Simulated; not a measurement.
## Energy profile

The step: CH₅BFNS ([CH3][NH][B]([F])[SH]) → CH₃BFN ([CH3][N][B][F]) + H₂S; bonds formed: S2–H5; bonds broken: B1–S2, N3–H5 (atoms numbered as in the saddle structure below).

```xyz
10
angstrom
B -0.7654 -0.1179 -0.5642
S -0.0238 -0.7381 -2.3560
N 0.3064 -0.1398 0.2199
C 0.3338 0.1747 1.6229
H 1.0162 -0.5519 -1.4426
F -2.0737 0.1366 -0.5694
H 0.1183 0.4549 -2.9648
H 0.7269 -0.6719 2.1966
H -0.6458 0.4348 2.0459
H 1.0072 1.0185 1.8115
```

Electronic energies by CCSD(T) at an estimated basis limit (MP2 extrapolated from triple and quadruple zeta, plus CCSD(T) − MP2 in triple zeta), on PBE0-D4/def2-TZVP structures; CH5BFNS, singlet; no counterpoise correction. Computed with an electronic-structure code (basis: def2-TZVPP and def2-QZVPP); correlated methods freeze the cores. Extrapolation: Hartree–Fock as exp(−7.88 √X), correlation as X^−2.97.

(1) Give the profile in kJ/mol, counted from the start structure. (To be estimated.)

T1 diagnostic: at most 0.014.

## Answers

(1) The calculation gives:
```csv
point,kJ/mol
start structure,0.0
saddle,288.1
end structure,235.2
"separated: CH3BFN (linked as [CH3][N][B][F]; B1, N3, C4, F6, H8, H9, H10; singlet) + H2S (S2, H5, H7; singlet)",243.5
```

For scale, one of the runs: CCSD(T)/def2-TZVPP, 236 basis functions, launched by `dft run in.yaml --threads 4 --pin off --events-out ev --progress --plain --max-ram 9574MiB`. Time: 110 s of wall clock on 4 CPU threads of an Arm Neoverse V1; the host was shared. Peak host memory: 4.5 GiB.
